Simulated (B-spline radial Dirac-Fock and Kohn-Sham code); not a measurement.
## Magnetic form factor of the 3d shell of Fr⁶⁵⁺

System: the Fr⁶⁵⁺ ion, [Ar] 3d4.

The run's input, task.json:

```json
{"items": [{
  "Z": 87,
  "q": 65,
  "cfg": [[1, 0, 2], [2, 0, 2], [2, 1, 6], [3, 0, 2], [3, 1, 6], [3, 2, 4]],
  "A": 223,
  "rrms": 5.6951,
  "do": ["scatter"],
  "s": [0.0, 0.05, 0.1, 0.15, 0.2, 0.25, 0.3, 0.35, 0.4, 0.45, 0.5, 0.6, 0.7, 0.8, 0.9, 1.0, 1.1, 1.2, 1.4, 1.6, 1.8, 2.0, 2.5, 3.0, 3.5, 4.0, 5.0, 6.0],
  "pz": [0, 0.1, 0.14, 0.2, 0.28, 0.4, 0.57, 0.81, 1.1, 1.6, 2.3, 3.3, 4.6, 6.6, 9.3, 13.0, 19.0, 27.0, 38.0, 53.0, 76.0],
  "hv_scatter": [2000, 8047.8, 17479.3, 20000, 30000, 50000, 100000, 200000]
}]}
```

Command: `python xray_run.py task.json out`

Method: configuration-average Dirac-Fock orbitals. Computed with a radial B-spline solver. ⟨j_K⟩ is the integral of the 3d radial density with the spherical Bessel function j_K(4πsr), s = sin θ/λ.

| s (Å⁻¹) | ⟨j0⟩ | ⟨j2⟩ | ⟨j4⟩ |
| --- | --- | --- | --- |
| 0 | 1.0000 | 0.0000 | 0.0000 |
| 0.05 | 0.9996 | 0.0002 | 0.0000 |
| 0.1 | 0.9984 | 0.0006 | 0.0000 |
| 0.15 | 0.9964 | 0.0015 | 0.0000 |
| 0.2 | 0.9935 | 0.0026 | 0.0000 |
| 0.25 | 0.9899 | 0.0040 | 0.0000 |
| 0.3 | 0.9855 | 0.0058 | 0.0000 |
| 0.35 | 0.9803 | 0.0078 | 0.0000 |
| 0.4 | 0.9744 | 0.0102 | 0.0000 |
| 0.45 | 0.9677 | 0.0128 | 0.0001 |
| 0.5 | 0.9602 | 0.0158 | 0.0001 |
| 0.6 | 0.9432 | 0.0224 | 0.0002 |
| 0.7 | 0.9235 | 0.0301 | 0.0004 |
| 0.8 | 0.9013 | 0.0386 | 0.0006 |
| 0.9 | 0.8768 | 0.0479 | 0.0010 |
| 1 | 0.8501 | 0.0579 | 0.0015 |
| 1.1 | 0.8216 | 0.0684 | 0.0022 |
| 1.2 | 0.7915 | 0.0793 | 0.0030 |
| 1.4 | 0.7273 | 0.1018 | 0.0052 |
| 1.6 | 0.6595 | 0.1244 | 0.0083 |

Radial moments of the shell: ⟨r²⟩ = 0.02203, ⟨r⁴⟩ = 0.0008109, ⟨r⁶⟩ = 4.491e-05 in powers of bohr.
